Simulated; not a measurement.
All-electron atom: the francium ion Fr2+ in [Hg] 6p5. Method: scalar-relativistic Kohn-Sham, SCAN, spin-polarised, spherical densities, finite nucleus; open shells are filled with parallel spins first (spin-orbit coupling, left out, can overturn this in heavy ions); meta-GGA in the generalised Kohn-Sham scheme; Fermi nuclear charge, rms radius 5.6951 fm; computed with a radial shooting solver on a logarithmic mesh with Libxc functionals. Some entries of the table are withheld. Estimate them.

orbital  occ.  eigenvalue (eV)  <r^2> (bohr^2)
1s up       1        -101440.2       0.0003057
1s down     1        -101440.1       0.0003057
2s up       1        -18604.67        0.004596
2s down     1        -18604.65        0.004596
2p up       3        -15730.88        0.004005
2p down     3        -15730.85        0.004005
3s up       1        -4616.419         0.02944
3s down     1        -4616.398         0.02944
3p up       3        -3802.555         0.03100
3p down     3        -3802.531         0.03100
3d up       5        -3032.030         0.02578
3d down     5        -3032.002         0.02578
4s up       1        -1136.835          0.1381
4s down     1        -1136.807          0.1381
4p up       3        -869.3233          0.1594
4p down     3        -869.2985          0.1594
4d up       5        -577.8932          0.1763
4d down     5        -577.8576          0.1763
4f up       7        -262.7766          0.1864
4f down     7        -262.7259          0.1864
5s up       1        -241.3314          0.6306
5s down     1        -241.3117          0.6311
5p down     3        -162.5149          0.8061
5p up       3        -162.5024          0.8065
5d up       5         -74.7523           1.220
5d down     5         -74.6569           1.212
6s up       1         -44.9895             (1)
6s down     1         -43.9195             (2)
6p up       3         -27.6904           5.111
6p down     2         -26.6570           5.176

Answer. 
(1) 6s up <r^2> (bohr^2): 3.426
(2) 6s down <r^2> (bohr^2): 3.403

Timing: the calculation behind this took 0.53 s of wall time on one thread of Arm Neoverse N1. The host was shared with other jobs, which can slow a run.
